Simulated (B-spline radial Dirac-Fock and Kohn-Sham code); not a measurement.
**Electron-impact ionisation of Ra**

System: the free radium atom, configuration [Rn] 7s2.

Input of the calculation (task.json; shells as n, l, electrons):

```json
{"items": [{
  "Z": 88,
  "q": 0,
  "cfg": [[1, 0, 2], [2, 0, 2], [2, 1, 6], [3, 0, 2], [3, 1, 6], [3, 2, 10], [4, 0, 2], [4, 1, 6], [4, 2, 10], [4, 3, 14], [5, 0, 2], [5, 1, 6], [5, 2, 10], [6, 0, 2], [6, 1, 6], [7, 0, 2]],
  "A": 226,
  "rrms": 5.7211,
  "do": "impact",
  "T": [10.0, 15.0, 20.0, 30.0, 40.0, 50.0, 70.0, 100.0, 150.0, 200.0, 300.0, 500.0, 1000.0, 2000.0, 3000.0, 5000.0, 10000.0, 15000.0, 20000.0, 30000.0, 50000.0, 100000.0, 200000.0, 300000.0, 1000000.0],
  "ie": 5.2784,
  "edges": {"K": 103922.0, "L1": 19237.0, "L2": 18484.0, "L3": 15444.0, "M1": 4822.0, "M2": 4490.0, "M3": 3792.0, "M4": 3248.0, "M5": 3105.0, "N1": 1208.0, "N2": 1058.0, "N3": 879.0, "N4": 636.0, "N5": 603.0, "N6": 299.0, "N7": 299.0, "O1": 254.0}
}]}
```

Run with: `python xray2_run.py task.json out`

Level of theory: the relativistic binary-encounter-Bethe (RBEB) model with Dirac-Fock orbital kinetic energies; direct ionisation only; a radial finite-basis atomic code. For shells bound by less than 100 eV the term U + B of the denominator is divided by n when n is 3 or more, and by 2 for n = 1, 2 in singly charged ions. Excitation-autoionisation and multiple ionisation are left out; it is a semi-empirical estimate, least reliable for totals near the maximum.

Orbital inputs (open shells are filled statistically over j, and the NIST value is set on the highest orbital of the configuration average):

```csv
subshell,N,B (eV),source of B,U (eV)
1s,2,103922.0,tabulated edge,152279.6
2s,2,19237.0,tabulated edge,37405.2
2p1/2,2,18484.0,tabulated edge,37209.9
2p3/2,4,15444.0,tabulated edge,24881.1
3s,2,4822.0,tabulated edge,11969.6
3p1/2,2,4490.0,tabulated edge,11781.1
3p3/2,4,3792.0,tabulated edge,8703.1
3d3/2,4,3248.0,tabulated edge,8491.7
3d5/2,6,3105.0,tabulated edge,7890.5
4s,2,1208.0,tabulated edge,4017.7
4p1/2,2,1058.0,tabulated edge,3858.9
4p3/2,4,879.0,tabulated edge,2960.4
4d3/2,4,636.0,tabulated edge,2709.2
4d5/2,6,603.0,tabulated edge,2529.9
4f5/2,6,299.0,tabulated edge,2141.1
4f7/2,8,299.0,tabulated edge,2080.9
5s,2,254.0,tabulated edge,1129.9
5p1/2,2,213.4,Dirac-Fock −ε,1018.6
5p3/2,4,173.4,Dirac-Fock −ε,783.0
5d3/2,4,84.84,Dirac-Fock −ε,587.9
5d5/2,6,78.99,Dirac-Fock −ε,544.2
6s,2,44.21,Dirac-Fock −ε,237.2
6p1/2,2,26.50,Dirac-Fock −ε,185.2
6p3/2,4,20.15,Dirac-Fock −ε,132.1
7s,2,5.28,NIST ionisation energy,23.95
```

| T (eV) | total (b) | K shell (b) | L shell (b) | M shell (b) | N shell (b) | O shell (b) | P shell (b) | Q shell (b) |
| --- | --- | --- | --- | --- | --- | --- | --- | --- |
| 10 | 8.39e+08 | – | – | – | – | – | – | 8.39e+08 |
| 15 | 1.07e+09 | – | – | – | – | – | – | 1.07e+09 |
| 20 | 1.10e+09 | – | – | – | – | – | – | 1.10e+09 |
| 30 | 1.09e+09 | – | – | – | – | – | 7.02e+07 | 1.02e+09 |
| 40 | 1.03e+09 | – | – | – | – | – | 1.22e+08 | 9.09e+08 |
| 50 | 9.69e+08 | – | – | – | – | – | 1.53e+08 | 8.16e+08 |
| 70 | 8.56e+08 | – | – | – | – | – | 1.80e+08 | 6.75e+08 |
| 100 | 7.27e+08 | – | – | – | – | 4.61e+06 | 1.86e+08 | 5.37e+08 |
| 150 | 5.88e+08 | – | – | – | – | 1.33e+07 | 1.71e+08 | 4.04e+08 |
| 200 | 4.97e+08 | – | – | – | – | 1.75e+07 | 1.53e+08 | 3.26e+08 |
| 300 | 3.84e+08 | – | – | – | 1900 | 2.04e+07 | 1.25e+08 | 2.38e+08 |
| 500 | 2.69e+08 | – | – | – | 395000 | 2.00e+07 | 9.12e+07 | 1.58e+08 |
| 1000 | 1.61e+08 | – | – | – | 967000 | 1.58e+07 | 5.56e+07 | 8.84e+07 |
| 2000 | 9.33e+07 | – | – | – | 1.30e+06 | 1.08e+07 | 3.24e+07 | 4.89e+07 |
| 3000 | 6.73e+07 | – | – | – | 1.32e+06 | 8.29e+06 | 2.33e+07 | 3.44e+07 |
| 5000 | 4.43e+07 | – | – | 4970 | 1.20e+06 | 5.78e+06 | 1.52e+07 | 2.21e+07 |
| 10000 | 2.49e+07 | – | – | 12600 | 901000 | 3.42e+06 | 8.50e+06 | 1.21e+07 |
| 15000 | 1.78e+07 | – | – | 14500 | 721000 | 2.49e+06 | 6.04e+06 | 8.51e+06 |
| 20000 | 1.40e+07 | – | 50.8 | 14700 | 604000 | 1.98e+06 | 4.75e+06 | 6.65e+06 |
| 30000 | 1.01e+07 | – | 172 | 13900 | 465000 | 1.44e+06 | 3.41e+06 | 4.73e+06 |
| 50000 | 6.72e+06 | – | 281 | 11900 | 330000 | 977000 | 2.27e+06 | 3.13e+06 |
| 100000 | 4.06e+06 | – | 332 | 8950 | 211000 | 598000 | 1.37e+06 | 1.87e+06 |
| 200000 | 2.67e+06 | 1.40 | 322 | 6750 | 144000 | 399000 | 902000 | 1.22e+06 |
| 300000 | 2.22e+06 | 2.37 | 312 | 5920 | 122000 | 332000 | 748000 | 1.01e+06 |
| 1e+06 | 1.69e+06 | 5.19 | 323 | 5130 | 97200 | 258000 | 571000 | 761000 |

On this grid the total peaks at 20 eV with 11.0 × 10⁻¹⁶ cm², about 3.8 times the lowest threshold.
